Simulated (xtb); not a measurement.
xtb input (GFN1-xTB):

```bash
xtb mol.xyz --gfn 1 --sp --chrg 1 --uhf 1
```
mol.xyz:
```
2

Ga    -0.00000000    -0.00000000    -0.75169122
Cl     0.00000000     0.00000000     1.37073104
```

End of the output:

```
         :::::::::::::::::::::::::::::::::::::::::::::::::::::
         ::                     SUMMARY                     ::
         :::::::::::::::::::::::::::::::::::::::::::::::::::::
         :: total energy              -5.110550593673 Eh    ::
         :: gradient norm              0.009497615405 Eh/a0 ::
         :: HOMO-LUMO gap              6.375680961251 eV    ::
         ::.................................................::
         :: SCC energy                -5.118398133968 Eh    ::
         :: -> electrostatic           0.106404516641 Eh    ::
         :: repulsion energy           0.008253220840 Eh    ::
         :: dispersion energy         -0.000405680545 Eh    ::
         :: halogen bond corr.         0.000000000000 Eh    ::
         :: add. restraining           0.000000000000 Eh    ::
         :: total charge               1.000000000001 e     ::
         :::::::::::::::::::::::::::::::::::::::::::::::::::::

           -------------------------------------------------
          |                Property Printout                |
           -------------------------------------------------

    * Orbital Energies and Occupations

         #    Occupation            Energy/Eh            Energy/eV
      -------------------------------------------------------------
         1        2.0000           -1.1558330             -31.4518
         2        2.0000           -0.7683595             -20.9081
         3        2.0000           -0.6898737             -18.7724
         4        2.0000           -0.6898737             -18.7724
         5        1.0000           -0.6364235             -17.3180 (HOMO)
         6                         -0.4021216             -10.9423 (LUMO)
         7                         -0.4021216             -10.9423
         8                         -0.3427658              -9.3271
         9                         -0.3427658              -9.3271
        10                         -0.3107208              -8.4551
        11                         -0.2912157              -7.9244
        12                         -0.2912157              -7.9244
        13                         -0.2843935              -7.7387
        14                         -0.2843935              -7.7387
        15                         -0.2582894              -7.0284
        16                         -0.2421090              -6.5881
       ...                                ...                  ...
        18                          0.0736632               2.0045
      -------------------------------------------------------------
                  HL-Gap            0.2343020 Eh            6.3757 eV
             Fermi-level           -0.5910524 Eh          -16.0834 eV

  Mulliken/CM5 charges         n(s)   n(p)   n(d)
Note: The following floating-point exceptions are signalling: IEEE_DENORMAL
normal termination of xtb
     1Ga    0.74757  0.73870   1.614  0.411  0.228
     2Cl    0.25243  0.26130   1.899  4.846  0.002

Wiberg/Mayer (AO) data.
largest (>0.10) Wiberg bond orders for each atom

 ---------------------------------------------------------------------------
     #   Z sym  total        # sym  WBO       # sym  WBO       # sym  WBO
 ---------------------------------------------------------------------------
     1  31 Ga   1.518 --     2 Cl   1.518
     2  17 Cl   1.518 --     1 Ga   1.518
 ---------------------------------------------------------------------------

Topologies differ in total number of bonds
Writing topology from bond orders to xtbtopo.mol

 dipole moment from electron density (au)
     X       Y       Z
  -0.0000   0.0000  -1.3524  total (Debye):    3.438

           -------------------------------------------------
          | TOTAL ENERGY               -5.110550593673 Eh   |
          | GRADIENT NORM               0.009497615405 Eh/α |
          | HOMO-LUMO GAP               6.375680961251 eV   |
           -------------------------------------------------

------------------------------------------------------------------------
------------------------------------------------------------------------
 total:
 SCF:
```
